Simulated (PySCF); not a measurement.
This PySCF input asks for the NMR shieldings of `CC#C[Si@H](CCl)[GeH]([Cl])[Cl]`, C₄H₇Cl₃GeSi; the geometry comes from GFN2-xTB.

```python
import basis_set_exchange as bse
import numpy as np
from pyscf import gto, dft
from pyscf.prop import nmr

atoms = """
C     3.154365   -1.122691    1.130471
C     1.999504   -0.608391    0.439855
C     1.045524   -0.154561   -0.146086
Si   -0.478634    0.411106   -1.005727
C    -0.884592    2.206127   -0.479500
Cl   -2.585181    2.499196   -0.944686
Ge   -2.415075   -0.855382   -0.339003
Cl   -2.156039   -2.950779   -0.724218
Cl   -2.822643   -0.750245    1.758811
H     2.879545   -2.013384    1.694309
H     3.930519   -1.381870    0.411121
H     3.543057   -0.371774    1.817465
H    -0.330073    0.361305   -2.463466
H    -0.817414    2.363465    0.594038
H    -0.275021    2.952414   -0.980442
H    -3.795441   -0.575593   -0.979110
"""
names = dict.fromkeys(["C", "Si", "Cl", "Ge", "H"], "pcSseg-1")
basis = {el: gto.basis.parse(bse.get_basis(n, elements=[el], fmt="nwchem")) for el, n in names.items()}
mol = gto.M(atom=atoms, basis=basis, charge=0, verbose=0)
mf = dft.RKS(mol, xc="PBE0")
mf.grids.level = 2
mf.grids.alignment = dft.numint.BLKSIZE   # the property module wants whole blocks of grid points
mf.conv_tol = 1e-9
mf.kernel()

calc = nmr.RKS(mf)   # GIAO
C = mf.mo_coeff
Co = C[:, mf.mo_occ > 0]
resp = mf.gen_response(singlet=True, hermi=2)
def vind(x):   # induced exchange potential for any number of trial vectors
    d = np.einsum("pi,xij,qj->xpq", C, 2 * x.reshape(-1, C.shape[1], Co.shape[1]), Co, optimize=True)
    return np.einsum("xpq,pi,qj->xij", resp(d - d.transpose(0, 2, 1)), C, Co, optimize=True).ravel()
mo1, _ = nmr.rhf.solve_mo1(calc, with_cphf=vind)
sigma = calc.kernel(mo1)
for i, s in enumerate(sigma):   # ppm
    print("%2d %-2s %9.2f" % (i, mol.atom_pure_symbol(i), np.trace(s) / 3))
```

Task: What does it print?

Result: 
```
 0 C     180.86
 1 C      66.03
 2 C     109.62
 3 Si    400.81
 4 C     154.18
 5 Cl    907.39
 6 Ge   1267.03
 7 Cl    905.21
 8 Cl    913.45
 9 H      29.50
10 H      29.57
11 H      29.57
12 H      26.89
13 H      28.35
14 H      28.46
15 H      24.49
```

These numbers come from an equivalent density-fitted implementation of the same equations, which agrees with the script to about 0.01 ppm for H and up to a few tenths of a ppm for heavy atoms, so last digits may differ.

Relativistic effects, spin–orbit coupling among them, are left out; they matter for Ge and for the light atoms bonded to it.

Size and cost of the density-fitted run: 240 basis functions, 66 s wall time on 1 thread of an Arm Neoverse V1, shared host; peak memory 1.2 GiB.
